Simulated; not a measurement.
Ideal-gas functions of `[SiH3][O][GaH][Br]` at 400 K and 1 bar, from a frequency run at PBE0-D4/def2-TZVP.

Molar mass 197.74 g/mol, point group Cs (symmetry number 1), electronic degeneracy 1, moments of inertia 151.142, 437.404, 582.661 u Å². Harmonic wavenumbers (cm⁻¹, unscaled): 36, 54, 93, 184, 306, 453, 521, 586, 726, 733, 954, 955, 981, 1023, 2070, 2215, 2216, 2231.

Use S(trans) = R[1.5 ln M + 2.5 ln T − 1.1517]; rotational temperatures θ = 24.2544 K / I; S(rot) = R[ln(√π/σ · √(T³/θAθBθC)) + 1.5]; for each mode x = 1.438777 ν̃/T, S = R[x/(eˣ − 1) − ln(1 − e⁻ˣ)] and H = RT x/(eˣ − 1); 1 cm⁻¹ = 0.0119627 kJ/mol; R = 8.31446 J/(mol·K).

Task: By hand: the entropy, in J/(mol·K).

Result: Translation 180.9. Rotation: θ = 0.1605, 0.0555, 0.0416 K, giving 124.8. Vibration, mode by mode: 25.32, 21.95, 17.46, 11.90, 7.92, 5.12, 4.21, 3.50, 2.35, 2.31, 1.23, 1.22, 1.13, 1.00, 0.04, 0.03, 0.03, 0.02, in all 106.7. Electronic 0.0. Sum 412.4 J/(mol·K).

Task: By hand: H − E and G − E in kJ/mol, counted from the electronic energy.

Result: Zero-point energy ½ × 16337 × 0.0119627 = 97.7; thermal vibration 19.4; translation, rotation and pV give 4 RT = 13.3. H − E = 130.4 kJ/mol, and G − E = 130.4 − 400 × 412.4/1000 = -34.6 kJ/mol.

Vibration gives 26 % of the entropy, 64.7 J/(mol·K) of it from the modes under 150 cm⁻¹: soft modes count most, and the harmonic formula is weakest for them. The sum counts one conformer and one mirror image; others add a mixing term.

Wall times of runs on this molecule (8 atoms): PBE0-D4/def2-TZVP vibrational analysis, 2.5 min; PBE0-D4/def2-TZVP relaxation, 2.7 min. They ran on 4 threads (processor not recorded). The program was a development build.
